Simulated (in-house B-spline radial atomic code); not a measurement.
Ionising Po²⁺ with different functionals

Computed with an all-electron radial atomic-structure program (B-spline basis): four-component Dirac-Coulomb Hamiltonian, Fermi nucleus of rms radius 5.5628 fm, spin-restricted, spherical fractional occupations for the functionals. The ionisation energy is the difference of two self-consistent energies, [Xe] 4f14 5d10 6s2 6p2 → [Xe] 4f14 5d10 6s2 6p1, without Breit or QED terms; ε is the level of the shell that loses the electron (mean over j). The electron is taken from both j subshells in proportion to 2j + 1, so the result is a j average, not the step between ground levels.

Hybrids are left out here: with spherical fractional occupations of an open shell their exact exchange keeps a self-interaction that integer-occupation calculations don't have.

| method | rung | ΔSCF (eV) | -ε(6p) (eV) |
| --- | --- | --- | --- |
| LDA VWN5 | LDA | 26.12 | 21.70 |
| relativistic LDA | LDA | 26.09 | 21.67 |
| LDA PW92 | LDA | 26.11 | 21.69 |
| LDA exchange-only | LDA | 24.84 | 20.44 |
| PBE | GGA | 25.75 | 21.37 |
| PBEsol | GGA | 25.81 | 21.43 |
| BLYP | GGA | 25.74 | 21.31 |
| RPBE | GGA | 25.62 | 21.26 |
| PW91 | GGA | 25.84 | 21.45 |
| BP86 | GGA | 25.94 | 21.55 |
| AM05 | GGA | 25.77 | 21.39 |
| OLYP | GGA | 25.49 | 21.13 |

**Question.** How do they compare with the NIST value?

**Answer.** NIST lists 27.3 eV ± 0.7 (semi-empirical, ground level to ground level). Errors run from -2.46 to -1.18 eV. The correlated functionals all miss on the same side by more than they spread, so the cause is common to them (Breit-QED terms, spin polarisation, the choice among j levels, multiplet and fine-structure energies, or a listed next ion that isn't the cheapest removal here) and closeness doesn't rank the functionals.

Time and hardware: 12 timed runs behind this took 4 to 4.6 s of wall time each (median 4.2 s), on one thread (processor not recorded).
